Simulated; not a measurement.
Start from `C[S][Ga]([Cl])[Cl]` and change one element to get `C[S][In]([Cl])[Cl]`.

PBE0-D4/def2-TZVP geometries, multiplicity 1. Each molecule was computed in one conformer, which needn't be the lowest.

Elements past krypton have def2 core potentials. Scalar relativity is left out up to krypton.

```csv
property,`C[S][Ga]([Cl])[Cl]`
"ideal-gas entropy at 298 K and 1 bar (rigid rotor, harmonic PBE0-D4/def2-TZVP) / J/(mol·K)",394
LUMO energy (PBE/def2-TZVPP) / eV,-2.29
HOMO–LUMO gap (PBE/def2-TZVPP) / eV,4.20
size of the dipole moment (ωB97M-V/def2-TZVPP) / D,2.36
size of the dipole moment (PBE/def2-TZVPP) / D,2.45
LUMO energy (B3LYP/def2-TZVPP) / eV,-1.68
```

Q: Give the same properties after the change, and the shifts. (Estimate.)

A: the program gave:
```tsv
property	`C[S][In]([Cl])[Cl]`	shift
ideal-gas entropy at 298 K and 1 bar (rigid rotor, harmonic PBE0-D4/def2-TZVP) / J/(mol·K)	412	18
LUMO energy (PBE/def2-TZVPP) / eV	-3.13	-0.84
HOMO–LUMO gap (PBE/def2-TZVPP) / eV	3.32	-0.88
size of the dipole moment (ωB97M-V/def2-TZVPP) / D	2.60	0.24
size of the dipole moment (PBE/def2-TZVPP) / D	2.74	0.29
LUMO energy (B3LYP/def2-TZVPP) / eV	-2.57	-0.89
```

With PBE0 the HOMO rises by 0.05 eV and the LUMO falls by 0.90 eV, so the gap narrows by about 0.95 eV. PBE moves the HOMO by 0.05 eV and ωB97M-V by 0.05 eV. Dipoles are sizes alone; their direction can turn. Modes under 60 cm⁻¹, often nearly free rotors, make the harmonic entropy too high.

B3LYP here is the variant with VWN-RPA as its local correlation; programs differ in this.

Positive LUMOs are unbound, so they and the gaps depend on the basis.

Wall-clock times of runs on species here (8 atoms): PBE0-D4/def2-TZVPP single point (2 runs), 4.4 to 5.5 s each; B97M-V/def2-TZVPP single point (2 runs), 12 to 13 s each; wB97M-V/def2-TZVPP single point (2 runs), 15 to 17 s each; PBE0-D4/def2-TZVP relaxation (2 runs), 62 to 99 s each; PBE0-D4/def2-TZVP vibrational analysis (2 runs), 2.8 to 3 min each. They ran on 4 threads of Arm Neoverse V1 or Arm Neoverse V2. The hosts were shared, so the times are rough. The program was a development build.
